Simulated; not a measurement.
Cost and result for the atomization energy of CH6AlAsS (10 atoms, 10 bonds).

```xyz
10

C    -1.670   -0.179   -0.542
As   -0.655    0.160    1.118
Al    1.507   -0.717    0.362
S     0.855    1.602    0.038
H    -1.031   -0.429   -1.388
H    -2.316   -1.034   -0.330
H    -2.293    0.683   -0.779
H     2.681   -0.767    1.424
H     1.519   -1.406   -1.067
H     1.404    2.086    1.165
```

Total charge 0; spin multiplicity 1. Correlated methods include outer-core shells of As, which these sets cover unevenly. Scalar relativity is left out up to krypton. The bonds changed during the relaxation, so this is another structure than the one it started from. All single points use the PBE0-D4/def2-TZVP geometry. It is one conformer, not always the lowest. Program: an electronic-structure code. All runs use 4 threads of an Arm Neoverse V2 on a shared host. Times are those of one run each, without the atoms' runs, and a repeat can differ threefold. Electronic energies, without spin–orbit coupling; frozen cores. CCSD(T)/CBS adds CCSD(T) − MP2 in def2-TZVPP to the MP2 limit, and its time is that of the two runs behind it. T1 = 0.011. With those shells the extrapolation isn't a true limit. HSE06 is the plane-wave form, built on full-range PBE exchange.

CCSD(T)/CBS is a level of theory with its own doubt, some kJ/mol a heavy atom from the limit and from the frozen cores, so smaller differences don't rank the functionals.

```tsv
level	functions	wall time	atomization (kJ/mol)	difference from CCSD(T)/CBS	per bond
LDA (SPW92)/def2-TZVPP	247	1.5 s	3410.0	411.7	41.2
revPBE-D4/def2-TZVPP	247	2.5 s	2969.7	-28.6	-2.9
PBE0-D4/def2-TZVPP	247	3.9 s	2989.2	-9.1	-0.9
HSE06-D4/def2-TZVPP	247	4.3 s	2989.6	-8.7	-0.9
CAM-B3LYP-D4/def2-TZVPP	247	4.5 s	2991.6	-6.7	-0.7
CCSD(T)/def2-SVP	112	6 s	2774.5	-223.8	-22.4
PBE-QIDH/def2-TZVPP	247	6.5 s	2961.8	-36.5	-3.7
r2SCANh-D4/def2-TZVPP	247	7 s	2995.9	-2.4	-0.2
ωB97X-V/def2-TZVPP	247	10 s	3024.6	26.3	2.6
B97M-V/def2-TZVPP	247	11 s	3043.4	45.1	4.5
MP2/def2-QZVPP	466	27 s	2963.7	-34.6	-3.5
CCSD(T)/def2-TZVPP	247	2.6 min	2914.2	-84.1	-8.4
CCSD(T)/CBS(def2)	–	3 min	2998.3	0.0	0.0
```

From BLYP to BHLYP (50 % exact exchange), in def2-TZVPP and without D4, the atomization energy moves by −34.5 kJ/mol: exact exchange takes away binding that semilocal exchange gives to molecules. The D4 term adds +44.6 kJ/mol with B3LYP and +23.2 kJ/mol with PBE0; it sums over pairs of atoms, weighted by their polarisabilities, and B3LYP, whose exchange is more repulsive, gets the larger term. At CCSD(T), def2-SVP lies −223.9 kJ/mol from the extrapolated value and def2-TZVPP −84.1 kJ/mol: correlation converges slowly with the basis, and small sets miss more of it in the bonded molecule than in its fragments.

B3LYP here is the variant with VWN-RPA as its local correlation; programs differ in this.
